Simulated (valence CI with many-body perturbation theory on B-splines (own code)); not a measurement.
## Forbidden lines of Mt78+

Level of theory: relativistic CI+MBPT: three valence electrons over a frozen Dirac-Fock core [Ar] 3d10, radial functions for each j: 11 s, 11 p, 10 d, 8 f, 5 g, 2 h, with the one-electron correlation potential Σ1 (screened to all orders), the two-electron term Σ2, the three-electron term Σ3, Breit, model QED; selected single and double excitations, second order for the rest, scaled by the run's own slope (own B-spline code, finite nucleus).

The last digits are not significant, and no measured levels were compared; by estimate large intervals hold to a few tenths of a per cent, small ones and those within an open d or f shell to about a per cent.

Lines 1 to 14 of 14 in falling wavelength, among levels below 3057.8 eV, chosen from the decays that carry over 1 % of a level's rate. Wavelengths and rates use the calculated energies. Electric multipoles are in the length gauge with retardation, E1 and E2 with the static RPA response of the core. M1 uses the relativistic operator with retardation. S is in atomic units (e²a₀⁴ for E2 and M2, e²a₀⁶ for E3), for M1 in squared Bohr magnetons. Weak lines are less certain than strong ones. Lines between different terms over intervals too small for the method are left out, as are lines whose strength nearly cancels. The highest levels of a list are the least certain.

Levels are named by their leading jj configuration (3d3/2^4 stands for four electrons in 3d with j = 3/2), which in mixed levels can hold well under half, so a name can repeat and another be missing. Letters in brackets count levels of one name in rising energy.

```tsv
λ vac (nm)	Upper	Lower	Type	A (s⁻¹)	S (a.u.)
1.588	(4s 4p3/2 4d5/2) J=9/2	(4s 4p1/2 4d5/2) J=5/2 [b]	E2	4.85e+07	4.37e-04
1.568	(4s 4p3/2 4d5/2) J=9/2	(4s 4p1/2 4d5/2) J=7/2	M1	2.18e+09	3.11e+00
1.568	(4s 4p3/2 4d5/2) J=9/2	(4s 4p1/2 4d5/2) J=7/2	E2	2.66e+08	2.25e-03
1.543	(4s 4p3/2 4d5/2) J=9/2	(4s 4p1/2 4d5/2) J=5/2 [a]	E2	5.14e+08	4.02e-03
1.529	(4s 4p1/2 4p3/2) J=5/2	(4s 4p1/2^2) J=1/2	E2	7.02e+08	3.15e-03
1.510	(4s^2 4p3/2) J=3/2	(4s^2 4p1/2) J=1/2	M1	2.22e+09	1.14e+00
1.510	(4s^2 4p3/2) J=3/2	(4s^2 4p1/2) J=1/2	E2	9.03e+08	2.54e-03
0.9724	(4p1/2 4d3/2 4f5/2) J=9/2	(4s 4p1/2 4f5/2) J=7/2	E2	2.82e+09	2.19e-03
0.9623	(4p1/2 4d3/2 4f5/2) J=9/2	(4s 4p1/2 4f5/2) J=5/2 [a]	E2	5.45e+09	4.01e-03
0.9584	(4s 4p1/2 4d3/2) J=5/2	(4s^2 4p1/2) J=1/2	E2	6.55e+09	2.84e-03
0.9488	(4p1/2^2 4d3/2) J=3/2	(4s 4p1/2^2) J=1/2	E2	1.06e+10	2.91e-03
0.7971	(4s 4p1/2 4f5/2) J=5/2 [b]	(4s 4p1/2^2) J=1/2	E2	1.84e+10	3.17e-03
0.7967	(4s 4p1/2 4f5/2) J=3/2	(4s 4p1/2^2) J=1/2	E2	1.84e+10	2.10e-03
0.7944	(4s^2 4f5/2) J=5/2	(4s^2 4p1/2) J=1/2	E2	1.82e+10	3.08e-03
```

The run behind this took 2.1 min on one thread of Intel Xeon Platinum 8259CL (Skylake/Cascade Lake). The host was shared, so the time is rough.
